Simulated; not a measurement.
Isolated molecules relaxed with PBE0-D4/def2-TZVP; ΔE leaves out vibrations. CCSD(T)/CBS adds triple-zeta CCSD(T) − MP2 to the extrapolated MP2 energy (def2 sets, frozen cores). DFT in def2-TZVPP. B3LYP here is the variant with VWN-RPA as its local correlation; programs differ in this. def2 core potentials past Kr. For Sn outer-core shells are correlated without core-valence functions, which leaves a few kJ/mol of doubt a bond. Each species was taken in one conformer, which may not be the lowest.

Consider the redistribution: `C[B](C)[SnH3]` + `C=C[SiH2][SiH2]F` → `C=C[SiH2][SnH3]` + `CB(C)[SiH2]F`.

`C[B](C)[SnH3]`:

Z-matrix (Å, degrees):
```
C
B 1 1.557
H 1 1.103 2 104.6
H 1 1.094 2 114.0 3 -115.6
H 1 1.092 2 115.8 3 115.7
C 2 1.556 1 121.5 3 94.9
Sn 2 2.271 1 118.9 3 -85.1
H 6 1.092 2 115.4 1 -147.5
H 6 1.094 2 114.3 1 -18.6
H 6 1.103 2 104.6 1 97.4
H 7 1.715 2 112.0 1 -60.0
H 7 1.715 2 111.8 1 58.5
H 7 1.714 2 113.6 1 179.0
```

`C=C[SiH2][SiH2]F`:

Cartesian coordinates in Å:
```
C 0.350 2.090 -1.020
C 0.649 1.225 -0.054
Si -0.599 0.088 0.726
Si -0.117 -2.150 0.209
F 1.373 -2.501 0.707
H -0.663 2.200 -1.397
H 1.102 2.728 -1.475
H 1.684 1.163 0.280
H -0.610 0.241 2.208
H -1.955 0.404 0.195
H -0.165 -2.392 -1.258
H -1.049 -3.096 0.879
```

`C=C[SiH2][SnH3]`:

```xyz
12

C    -0.851   -1.288   -1.852
C    -0.940   -0.195   -1.099
Si   -0.631   -0.187    0.735
Sn    1.487    1.156    1.280
H    -0.611   -2.259   -1.426
H    -1.014   -1.264   -2.926
H    -1.182    0.748   -1.587
H    -0.467   -1.590    1.205
H    -1.774    0.434    1.459
H     1.388    2.733    0.626
H     2.871    0.405    0.617
H     1.725    1.307    2.966
```

`CB(C)[SiH2]F`:

```xyz
13

C    -0.996    0.704    1.137
B     0.015   -0.008    0.190
C     1.186   -0.869    0.760
Si   -0.160    0.145   -1.818
F    -1.302    1.194   -2.259
H    -1.864    0.025    1.184
H    -0.645    0.829    2.165
H    -1.395    1.648    0.759
H     0.970   -1.307    1.739
H     1.589   -1.638    0.097
H     2.005   -0.151    0.926
H     1.113    0.597   -2.452
H    -0.517   -1.169   -2.428
```

| level | ΔE (kJ/mol) | difference from CCSD(T)/CBS |
| --- | --- | --- |
| PBE-D4 | -22.0 | -2.5 |
| r2SCAN-D4 | -23.1 | -3.6 |
| PBE0-D4 | -23.0 | -3.5 |
| B3LYP-D4 | -23.1 | -3.6 |
| ωB97X-V | -22.4 | -2.9 |
| ωB97M-V | -23.4 | -3.9 |
| B2PLYP | -22.1 | -2.6 |
| PBE | -22.2 | -2.7 |
| r2SCAN | -23.1 | -3.6 |
| PBE0 | -23.1 | -3.6 |
| B3LYP | -23.3 | -3.8 |
| HF/def2-TZVPP | -23.9 | -4.4 |
| MP2/def2-TZVPP | -19.6 | -0.1 |
| SCS-MP2/def2-TZVPP | -19.7 | -0.2 |
| CCSD/def2-TZVPP | -19.9 | -0.4 |
| CCSD(T)/def2-TZVPP | -19.3 | 0.2 |
| HF/def2-QZVPP | -23.6 | -4.1 |
| MP2/def2-QZVPP | -19.7 | -0.2 |
| SCS-MP2/def2-QZVPP | -19.6 | -0.1 |
| HF/CBS(def2) | -23.6 | -4.1 |
| MP2/CBS(def2) | -19.8 | -0.3 |
| CCSD/CBS(def2) | -20.1 | -0.6 |
| CCSD(T)/CBS | -19.5 | 0 |

Largest T1 diagnostic among the species: 0.013.

In def2-TZVPP, CCSD(T) changes the Hartree–Fock value by +4.6 kJ/mol (the triples alone add +0.6 kJ/mol) and MP2 changes it by +4.2 kJ/mol.

CCSD(T)/CBS has its own doubt, a few kJ/mol and more with outer-core shells, so smaller differences from it don't rank the levels.

Wall times of runs on species here (12 to 13 atoms): PBE-D4/def2-TZVPP single point (4 runs), 1.9 to 3.1 s each; r2SCAN-D4/def2-TZVPP single point (4 runs), 2.7 to 6.5 s each; wB97X-V/def2-TZVPP single point (4 runs), 5 to 11 s each; B97M-V/def2-TZVPP single point (2 runs), 6 to 13 s each; PBE0-D4/def2-TZVP relaxation (4 runs), 23 to 46 s each; PBE0-D4/def2-TZVP vibrational analysis (2 runs), 2.1 to 3.4 min each. They ran on 4 threads of various Arm Neoverse and Intel Xeon processors. The hosts were shared with other jobs. The program was a development build.
